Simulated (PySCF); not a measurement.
A series of related molecules.

All values: PBE0/pcSseg-1 (PySCF) at GFN2-xTB geometries, gas phase, one conformer each.

Question: Rank by the highest Hirshfeld charge on any atom, highest value first.
A. `[SiH3]C1=CP=CC2=CC=CC=C12`
B. `c1(pccc2ccccc21)C`
C. `C#Cc1cpcc2ccccc12`

Answer: A (+0.307 e), C (+0.095 e), B (+0.074 e).

All values together:

```tsv
SMILES	change	formula	μ (D)	HOMO (eV)	LUMO (eV)	lowest IAO charge (e)	highest IAO charge (e)	lowest Hirshfeld charge (e)	highest Hirshfeld charge (e)
c1ccc2cpccc2c1	parent	C9H7P	2.02	-6.57	-1.87	-0.382 (C)	+0.369 (P)	-0.110 (C)	+0.083 (P)
Clc1pccc2ccccc12	H replaced by Cl	C9H6ClP	3.01	-6.60	-2.17	-0.375 (C)	+0.385 (P)	-0.108 (C)	+0.082 (P)
Cc1cpcc2ccccc12	H replaced by CH3	C10H9P	2.22	-6.45	-1.81	-0.425 (C)	+0.370 (P)	-0.117 (C)	+0.078 (P)
[SiH3]c1cpcc2ccccc12	H replaced by SiH3	C9H9PSi	1.92	-6.66	-2.03	-0.374 (C)	+0.586 (Si)	-0.108 (C)	+0.307 (Si)
Fc1pccc2ccccc12	H replaced by F	C9H6FP	2.97	-6.60	-2.01	-0.371 (C)	+0.347 (P)	-0.106 (C)	+0.069 (P)
C#Cc1cpcc2ccccc12	H replaced by ethynyl	C11H7P	1.97	-6.55	-2.17	-0.378 (C)	+0.380 (P)	-0.104 (C)	+0.095 (H)
Cc1pccc2ccccc12	H replaced by CH3	C10H9P	1.88	-6.41	-1.81	-0.422 (C)	+0.340 (P)	-0.123 (C)	+0.074 (P)
```

Question: Give the shifts from the parent, `c1ccc2cpccc2c1`.

Answer: 
| SMILES | change in μ (D) | change in HOMO (eV) | change in LUMO (eV) |
| --- | --- | --- | --- |
| Clc1pccc2ccccc12 | +0.99 | -0.03 | -0.30 |
| Cc1cpcc2ccccc12 | +0.20 | +0.12 | +0.06 |
| [SiH3]c1cpcc2ccccc12 | -0.10 | -0.09 | -0.16 |
| Fc1pccc2ccccc12 | +0.95 | -0.03 | -0.14 |
| C#Cc1cpcc2ccccc12 | -0.05 | +0.02 | -0.30 |
| Cc1pccc2ccccc12 | -0.14 | +0.16 | +0.06 |

Time and hardware: 7 timed runs behind this (PBE0/pcSseg-1 NMR shielding; inputs of 17 to 20 atoms) needed 46 s to 2.5 min of wall time each (median 62 s), on one thread of Arm Neoverse V1 or Arm Neoverse V2 (where recorded). Some hosts were shared with other jobs.
